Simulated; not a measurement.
A set of 12 reactions (substitution), with CCSD(T)/CBS values in kJ/mol:

```
                                                                                      reaction     ΔE
                                                            `BCC(F)S` + CH₃OH → `BCOC` + `FCS`   64.4
                                                         `OC1(F)CC1` + NH₃ → `NC1(F)CC1` + H₂O  -20.8
                                                             `BOCCC` + `CCO` → `CCCOCC` + `BO`   -5.2
                                  `[CH3][InH][CH2]F` + `N=C(F)F` → `CN=C(F)F` + `F[CH2][InH2]`   56.8
                               `[SiH3][CH2][InH2]` + `O[SiH2]O` → `O[SiH2]OC[SiH3]` + `[InH3]`  122.2
                                                     `BOCCC` + `O[SiH3]` → `BOCO[SiH3]` + `CC`   30.6
                                         `FC1[SiH2]C[SiH2]1` + H₂S → `SC1[SiH2]C[SiH2]1` + H–F  -74.9
                               `FC([SiH3])[SiH2][SiH3]` + H₂S → `FC([SiH3])S` + `[SiH3][SiH3]`   23.1
                                                       `CC1(C)C=N1` + H–F → `CC1(F)C=N1` + CH₄   17.1
`C[O][Ge]([CH3])([OH])[OH]` + `[SiH3][SiH2]S` → `CS[SiH2][SiH3]` + `[CH3][Ge]([OH])([OH])[OH]`  -47.5
                                      `[SiH3]C1(Cl)C[SiH2]1` + HBr → `ClC1(Br)C[SiH2]1` + SiH₄   68.9
                                           `[SiH3]CBS` + `O[SiH2]O` → `O[SiH2]OC[SiH3]` + `BS`  138.6
```

Isolated molecules relaxed with PBE0-D4/def2-TZVP; ΔE leaves out vibrations. CCSD(T)/CBS adds triple-zeta CCSD(T) − MP2 to the extrapolated MP2 energy (def2 sets, frozen cores). This one scheme is used for every species. Functionals use def2-TZVPP. B3LYP here is the variant with VWN-RPA as its local correlation; programs differ in this. def2 core potentials past Kr. For Br, Ge, In outer-core shells are correlated without core-valence functions, which leaves a few kJ/mol of doubt a bond. Scalar relativity is left out up to krypton. One conformer a species, not always the lowest. Close contacts that the SMILES don't draw, and that count in the energies: S···B 2.15 Å in `BCC(F)S`.

Question: Give the mean, mean absolute and largest difference (level minus CCSD(T)/CBS, kJ/mol) for: B3LYP-D4, ωB97X-V, ωB97M-V, PBE, r2SCAN, PBE0, HF/def2-TZVPP, SCS-MP2/def2-TZVPP, CCSD(T)/def2-TZVPP, HF/def2-QZVPP, SCS-MP2/def2-QZVPP, HF/CBS(def2), MP2/CBS(def2), CCSD/CBS(def2). (Estimate.)

Answer: Computed: 
```tsv
level	mean	mean absolute	largest
B3LYP-D4	-5.3	9.7	-21.7
ωB97X-V	-4.3	8.9	-19.5
ωB97M-V	-2.3	5.9	-16.5
PBE	-2.7	8.9	21.7
r2SCAN	-2.1	7.0	-22.7
PBE0	-2.2	6.3	-16.6
HF/def2-TZVPP	-9.7	18.2	-59.4
SCS-MP2/def2-TZVPP	-1.6	2.5	-5.2
CCSD(T)/def2-TZVPP	-0.5	3.0	-6.0
HF/def2-QZVPP	-9.7	18.4	-60.3
SCS-MP2/def2-QZVPP	-1.3	1.6	-4.8
HF/CBS(def2)	-9.7	18.4	-60.5
MP2/CBS(def2)	1.8	7.5	-17.2
CCSD/CBS(def2)	-0.7	2.0	-9.1
```

The largest T1 diagnostic in the set is 0.015, for `BS` (customary mark 0.02).

CCSD(T)/CBS is a level of theory with its own doubt, and the functionals carry their triple-zeta basis error, so these figures describe this set and don't rank the functionals.

Wall times of runs on species here (2 to 18 atoms): PBE0-D4/def2-TZVPP single point (43 runs), 0.15 to 5 s each on 2 to 4 threads, plus one NVIDIA H100 GPU for 3 of the runs; B97M-V/def2-TZVPP single point (30 runs), 0.45 to 16 s each on 2 to 4 threads; wB97M-V/def2-TZVPP single point (43 runs), 0.55 to 21 s each on 2 to 4 threads, plus one NVIDIA H100 GPU for 3 of the runs; CCSD(T)/def2-QZVPP single point (12 runs), 0.75 s to 4.8 min each on 2 threads; MP2/def2-QZVPP single point (31 runs), 3.9 to 43 s each on 2 to 4 threads, plus one NVIDIA H100 GPU for 3 of the runs; CCSD(T)/def2-TZVPP single point (43 runs), 0.25 s to 7.6 min each on 2 to 4 threads, plus one NVIDIA H100 GPU for 3 of the runs. They ran on various AMD EPYC, Arm Neoverse and Intel Xeon processors (where recorded). Some hosts and some GPUs were shared, and the program was a development build.
